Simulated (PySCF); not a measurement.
Q: Give a PBE0-D3(BJ)/def2-SVP geometry of 4-methoxyphenylboronic acid, `c1cc(ccc1B(O)O)OC`.

A: 
```xyz
20
C7H9BO3 angstrom
C      3.141   -0.544   -0.514
O      2.118   -1.443   -0.192
C      0.852   -0.989   -0.116
C     -0.127   -1.934    0.226
C     -1.454   -1.554    0.326
C     -1.865   -0.228    0.091
B     -3.376    0.160    0.217
O     -3.862    1.417   -0.012
O     -4.265   -0.807    0.576
C     -0.869    0.693   -0.249
C      0.475    0.338   -0.357
H      3.002   -0.104   -1.517
H      3.217    0.274    0.224
H      4.077   -1.117   -0.505
H      0.192   -2.962    0.409
H     -2.209   -2.297    0.595
H     -3.184    2.048   -0.267
H     -5.161   -0.457    0.619
H     -1.126    1.741   -0.443
H      1.214    1.093   -0.625
```

Any rigid rotation of these coordinates is as good. Atoms count from 1 in this order. Of the pairs four or more bonds apart, H17···H19 is among the closest relative to their van der Waals radii: 2.09 Å, 87 % of the sum of Bondi's values. O2 (aryl ether oxygen) is bent (angle 118.9°). The C–O distances run from 1.346 Å (O2–C3, drawn single) to 1.400 Å (C1–O2, drawn single), a spread of 0.054 Å. The 11 heavy atoms lie in one plane (0.009 Å rms).

Bonds between heavy atoms (Å): C1–O2 1.400, O2–C3 1.346, C3–C4 1.403, C4–C5 1.385, C5–C6 1.408, C6–B7 1.565, B7–O8 1.368, B7–O9 1.361, C6–C10 1.399, C10–C11 1.394, C3–C11 1.400.

Level of theory: PBE0-D3(BJ)/def2-SVP geometry optimisation, gas phase (PySCF 2.14.0).

No PBE0-D3(BJ)/def2-SVP frequencies stand behind this structure, so it isn't proved a minimum. One conformer, not necessarily the lowest (C1–O2–C3–C4 -179°, C6–B7–O8–H 0°, C6–B7–O9–H 180°).

The PBE0-D3(BJ)/def2-SVP geometry optimisation behind this (20 atoms in its input) took 2 min (wall time) on one thread of Arm Neoverse V1, with a peak memory of 0.91 GiB. The host was shared with other jobs.
